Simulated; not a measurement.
Results of a calculation; reference values are marked as such.
All-electron atom: Dy3+ in [Xe] 4f8 6p1 (not the ground configuration). Level of theory: scalar-relativistic Kohn-Sham, MS2 meta-GGA, spin-unpolarised, spherical densities, finite nucleus; meta-GGA in the generalised Kohn-Sham scheme; Fermi nuclear charge, rms radius 5.2218 fm (a radial shooting solver on a logarithmic mesh with Libxc functionals).

Unscreened Slater integrals over Kohn-Sham orbitals (cm^-1).

| integral | value |
|---|---|
| F0(6p,6p) | 56952 |
| F2(6p,6p) | 31639 |
| F0(6p,4f) | 74639 |
| F2(6p,4f) | 10690 |
| G2(6p,4f) | 2837.2 |
| G4(6p,4f) | 2602.0 |
| F0(6p,5p) | 70714 |
| F2(6p,5p) | 19316 |
| G0(6p,5p) | 3718.6 |
| G2(6p,5p) | 5160.4 |
| F0(6p,5s) | 71797 |
| G1(6p,5s) | 6079.2 |
| F0(4f,4f) | 265570 |
| F2(4f,4f) | 126620 |
| F4(4f,4f) | 79508 |
| F6(4f,4f) | 57217 |
| F0(4f,5p) | 165930 |
| F2(4f,5p) | 56832 |
| G2(4f,5p) | 28078 |
| G4(4f,5p) | 22078 |
| F0(4f,5s) | 184350 |
| G3(4f,5s) | 33062 |
| F0(5p,5p) | 138070 |
| F2(5p,5p) | 75037 |
| F0(5p,5s) | 146700 |
| G1(5p,5s) | 98977 |
| F0(5s,5s) | 157750 |

Derived for the open shells (J is the average intra-shell exchange parameter used in DFT+U). 4f: F4/F2 = 0.628, F6/F2 = 0.452, J = (286 F2 + 195 F4 + 250 F6)/6435 = 10260 cm^-1. 6p: J = F2/5 = 6328 cm^-1.

Run time: the run behind this took 0.14 s on one thread (processor not recorded).
